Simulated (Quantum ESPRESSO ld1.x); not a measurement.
The numbers below are computed, except where a source is named.
Species: the protactinium ion Pa71+. Configuration: [Ar] 3d2. Code: ld1.x of Quantum ESPRESSO 7.5. Model: scalar-relativistic Kohn-Sham, PBE, spin-unpolarised, spherical densities, point nucleus.

Radial electron density D(r) = 4 pi r^2 rho(r):

r (bohr)  D(r) (e/bohr)
0.000989          20.66
0.001247          27.85
0.001585          37.42
0.001999          48.99
0.002522          62.85
0.003206          79.20
0.004043          95.90
0.005098          111.7
0.006429          123.9
0.008173          130.2
0.01031           128.7
0.013             121.4
0.01639           114.4
0.02084           116.6
0.02628           132.9
0.03315           155.8
0.0418            165.3
0.05314           143.6
0.06701           103.1
0.08451           78.27
0.1074            83.94
0.1355            87.51
0.1709            61.09
0.2155            24.59
0.2739            4.785
0.3455           0.4346
0.4357          0.01465
0.5494        0.0001450

D(r) has 3 maxima, at r = 0.00871, 0.0405, 0.126 bohr, and minima at 0.0179, 0.0894 bohr, inside which lie 1.87, 10.68 electrons.

The run behind this took 0.62 s of wall time on one thread (processor not recorded).
